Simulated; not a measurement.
Results of a calculation; reference values are marked as such.
Isoelectronic series with 77 electrons, all held in the configuration [Xe] 4f14 5d7 6s2, which need not be the ground one along the series. Code: a radial shooting solver on a logarithmic mesh with Libxc functionals. Model: scalar-relativistic Kohn-Sham, r2SCAN, spin-polarised, spherical densities, finite nucleus; open shells are filled with parallel spins first (spin-orbit coupling, left out, can overturn this in heavy ions); meta-GGA in the generalised Kohn-Sham scheme; Fermi nuclear charge, rms radius of each element as measured or else 0.836 A^(1/3) + 0.57 fm. Total energies (hartree) and orbital eigenvalues (Ry):

| ion | E (hartree) | 5d down | 6s down |
|---|---|---|---|
| Ir | -17826.1453 | -0.43902 | -0.44011 |
| At8+ | -22844.0244 | -11.04414 | -8.33439 |
| Np16+ | -28671.4411 | -28.21967 | -21.42503 |
| Md24+ | -35395.9662 | -51.12610 | -39.40141 |
| Mt32+ | -43143.8821 | -79.57758 | -62.52849 |
| Ts40+ | -52100.8539 | -113.5244 | -91.37013 |

5d down drops below 6s down between Ir and At8+.

Cost: 6 timed runs behind this took 0.33 to 0.38 s of wall time each (median 0.37 s), on one thread (processor not recorded).
